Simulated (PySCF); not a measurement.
In(Cl)2(Me)(NH3) (CH6Cl2InN), SMILES N.[CH3][In]([Cl])[Cl] (of its parts, which are bonded in the computed structure), neutral, multiplicity 1.

The structure is a stationary point at B3LYP-D3(BJ)/def2-SVP. The structure was generated by enumeration; whether it is a known compound was not checked. The def2 effective core potentials stand for the cores of In; spin–orbit coupling is left out.

Method: PySCF with B3LYP-D3(BJ)/def2-SVP.

Frequencies are harmonic and unscaled.

```tsv
mode	ν (cm⁻¹)	IR (km/mol)	Raman (Å⁴/amu)	depolarisation	moving atoms (share of kinetic energy)
1	49	0.0	0.0	–	H 99 %
2	88	4.9	3.0	0.74	N 32 %, C 24 %, H 23 %, Cl 20 %
3	88	2.0	1.2	0.75	N 45 %, Cl 24 %, H 23 %
4	101	3.8	4.0	0.75	C 48 %, H 24 %, Cl 18 %, In 10 %
5	101	4.0	2.6	0.75	Cl 64 %, In 23 %
6	116	20.7	0.7	0.64	Cl 37 %, In 29 %, C 12 %, H 12 %, N 9 %
7	159	0.0	0.1	0.75	H 99 %
8	305	16.2	1.2	0.52	N 51 %, Cl 24 %, In 13 %, H 12 %
9	335	14.9	18.4	0.04	Cl 61 %, N 21 %, In 10 %
10	343	54.4	3.9	0.75	Cl 73 %, In 25 %
11	502	10.7	27.2	0.25	C 67 %, H 21 %, In 11 %
12	551	49.9	2.2	0.16	H 82 %, N 12 %
13	574	38.1	1.1	0.75	H 84 %, N 15 %
14	725	46.4	0.6	0.74	H 84 %, C 15 %
15	735	58.6	1.8	0.75	H 84 %, C 15 %
16	1143	193.1	0.6	0.63	H 83 %, N 17 %
17	1184	1.3	16.9	0.21	H 83 %, C 17 %
18	1433	1.4	8.3	0.75	H 95 %
19	1438	1.3	9.8	0.75	H 95 %
20	1606	20.9	9.4	0.75	H 95 %
21	1631	15.9	6.2	0.72	H 95 %
22	3049	7.4	143.7	0.00	H 98 %
23	3162	3.0	101.6	0.75	H 90 %, C 10 %
24	3162	1.6	100.0	0.75	H 90 %, C 10 %
25	3444	14.3	107.0	0.02	H 98 %
26	3566	50.4	27.9	0.75	H 92 %, N 8 %
27	3589	37.7	59.7	0.64	H 92 %, N 8 %
```
